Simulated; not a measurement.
Series: paddlewheels M2(formate)4. Isolated molecules, 0 K electronic values unless said otherwise. Each species was relaxed from one start; no search for lower structures was made at this level. Multiplicities of some members were assumed. In the def2 sets, heavy atoms carry core potentials.

All values below come from r2SCAN-D4/def2-TZVP // r2SCAN-D4/def2-SVP.

```tsv
species	dipole moment (D)	HOMO–LUMO gap (eV)
MoMo, multiplicity 1	0.00	2.39
WW, multiplicity 1	0.00	2.69
MoW, multiplicity 1 (MoW(HCO2)4)	0.23	2.52
RhRh, multiplicity 1 (Rh2(HCO2)4)	0.00	1.36
CuCu, multiplicity 3 (Cu2(HCO2)4)	0.00	–
ZnZn, multiplicity 1 (Zn2(HCO2)4)	0.00	5.80
```
